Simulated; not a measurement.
Reaction (redistribution): `CBC1[SiH2][SiH2]1` + `CNC=[Se]` → `CBNC=[Se]` + `CC1[SiH2][SiH2]1`

Isolated molecules relaxed with PBE0-D4/def2-TZVP; ΔE leaves out vibrations. CBS: MP2 limit from def2 TZ/QZ plus the TZ coupled-cluster correction, frozen cores. DFT in def2-TZVPP. For Se outer-core shells are correlated without core-valence functions, which leaves a few kJ/mol of doubt a bond. Scalar relativity is left out up to krypton. Each species was taken in one conformer, which may not be the lowest.

| level | ΔE (eV) |
| --- | --- |
| ωB97X-V | -0.64 |
| B2PLYP | -0.71 |
| HF/def2-TZVPP | -0.74 |
| MP2/def2-TZVPP | -0.66 |
| SCS-MP2/def2-TZVPP | -0.69 |
| CCSD/def2-TZVPP | -0.71 |
| MP2/def2-QZVPP | -0.65 |
| CCSD/CBS(def2) | -0.69 |

(1) What does CCSD(T)/CBS give? (An estimate is asked.)

Largest T1 diagnostic among the species: 0.017.

## Answers

(1) The program gave: -0.68 eV. The listed levels differ from it by 0.04, -0.03, -0.06, 0.02, -0.01, -0.03, 0.03, -0.01 eV.

In def2-TZVPP, CCSD(T) changes the Hartree–Fock value by +0.04 eV (the triples alone add +0.01 eV) and MP2 changes it by +0.09 eV.

CCSD(T)/CBS has its own doubt, a few kJ/mol and more with outer-core shells, so smaller differences from it don't rank the levels.

Wall-clock times of runs on species here (9 to 14 atoms): PBE0-D4/def2-TZVPP single point (4 runs), 2.1 to 3.9 s each; PBE0-D4/def2-TZVP vibrational analysis (2 runs), 3.6 to 7.5 min each. They ran on 4 threads of various AMD EPYC, Arm Neoverse and Intel Xeon processors (where recorded). Some hosts were shared, and the program was a development build.
